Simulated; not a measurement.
Problem. Species: Hs+. Configuration: [Rn] 5f13 6d6 7s1 7p1 (not the ground configuration). Method: scalar-relativistic Kohn-Sham, PBE, spin-unpolarised, spherical densities, point nucleus; computed with a radial shooting solver on a logarithmic mesh with Libxc functionals. Some entries of the table are withheld. Estimate them.

orbital,occ.,eigenvalue (Ry),<r^2> (bohr^2)
1s,2,-12875.61,0.0001580
2s,2,(1),0.002312
2p,6,-1972.900,0.002341
3s,2,-683.7362,(2)
3p,6,-522.1907,0.01764
3d,10,-418.8339,0.01498
4s,2,(3),0.06728
4p,6,-139.6741,0.08397
4d,10,(4),0.09055
4f,14,-62.62949,0.08285
5s,2,-48.68433,0.2637
5p,6,-31.53564,0.3510
5d,10,-17.44955,0.4564
6s,2,-8.96603,1.141
6p,6,-4.54712,1.804
5f,13,-4.48515,0.7279
7s,1,-1.29368,7.056
6d,6,-1.25259,3.990
7p,1,-0.60545,14.85

Solution. 
(1) 2s eigenvalue (Ry): -2576.138
(2) 3s <r^2> (bohr^2): 0.01500
(3) 4s eigenvalue (Ry): -191.9033
(4) 4d eigenvalue (Ry): -100.2999

Timing: the calculation behind this took 0.35 s of wall time on one thread (processor not recorded).
